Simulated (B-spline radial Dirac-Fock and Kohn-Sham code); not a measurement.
X-ray scattering factor of Md⁵⁸⁺

System: mendelevium as Md⁵⁸⁺, configuration 1s2 2s2 2p6 3s2 3p6 3d10 4s2 4p6 4d7.

The computed values come from an atomic code on a B-spline grid: Dirac-Fock orbitals of the configuration average with a finite nucleus. f₀ is the Fourier transform of the spherical electron density, S the Waller-Hartree incoherent function, and s = sin θ/λ.

```
s (Å⁻¹)      f₀       S
      0  43.000   0.000
   0.05  42.970   0.025
    0.1  42.882   0.101
   0.15  42.735   0.226
    0.2  42.531   0.399
   0.25  42.270   0.619
    0.3  41.955   0.882
   0.35  41.588   1.187
    0.4  41.171   1.531
   0.45  40.707   1.909
    0.5  40.198   2.319
    0.6  39.060   3.220
    0.7  37.784   4.204
    0.8  36.400   5.244
    0.9  34.937   6.314
      1  33.424   7.393
    1.1  31.890   8.466
    1.2  30.361   9.521
    1.4  27.405  11.547
    1.6  24.695  13.449
    1.8  22.314  15.228
      2  20.286  16.895
    2.5  16.586  20.578
      3  14.157  23.548
    3.5  12.252  25.895
      4  10.543  27.811
      5   7.724  30.876
      6   5.983  33.250
```

f₀ starts at the number of electrons, 43, and has fallen to half at s ≈ 1.88 Å⁻¹. The sum of ⟨r²⟩ over the electrons is 1.607 bohr².
